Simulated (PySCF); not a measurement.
Atom-mapped SMILES (the numbers label the heavy atoms): `[O:1]=[N+:2]([O-:3])[CH:4]1[CH2:5][CH2:6][CH2:7][CH2:8]1`; H(Xn) means a hydrogen on atom n. Ha(C5), Ha(C6), Ha(C7), Ha(C8) are cis to N2 on the ring; Hb(C5), Hb(C6), Hb(C7), Hb(C8) are trans to N2 on the ring.

GIAO shifts from PySCF 2.14.0 with density-fitted response routines on PBE0-D3(BJ)/def2-TZVP geometries (one conformer, non-relativistic, equivalent nuclei averaged), against TMS at the same level and in the same medium; PCM means IEF-PCM chloroform.

Measured (solution, not stated per compound (mostly CDCl3 or CCl4); Pretsch, Buehlmann, Badertscher, Structure Determination of Organic Compounds, 4th ed. (2009)): C4 87.0, C5/C8 32.6, C6/C7 24.8 ppm.

Q: Which unscaled values do B97-2/pcSseg-2, gas; WP04/pcSseg-2, PCM; wB97X-D/pcSseg-2, PCM give, and how close are they?

A: 
| atoms | measured | B97-2/pcSseg-2, gas | WP04/pcSseg-2, PCM | wB97X-D/pcSseg-2, PCM |
| --- | --- | --- | --- | --- |
| C4 | 87.0 | 91.1 | 100.3 | 95.9 |
| C5/C8 | 32.6 | 38.1 | 42.1 | 39.0 |
| C6/C7 | 24.8 | 30.8 | 33.6 | 30.9 |

Mean absolute error for 13C: B97-2/pcSseg-2, gas 5.2, WP04/pcSseg-2, PCM 10.5, wB97X-D/pcSseg-2, PCM 7.1 ppm.

Wall times with 17 atoms in the input: WP04/pcSseg-2 NMR shielding, 3.4 min; B97-2/pcSseg-2 NMR shielding, 3.9 min; wB97X-D/pcSseg-2 NMR shielding, 3.9 min. They ran on 2 threads of Intel Xeon at 2.5 GHz. Each time covers all that its run computed. The hosts were shared with other jobs, which can slow a run.
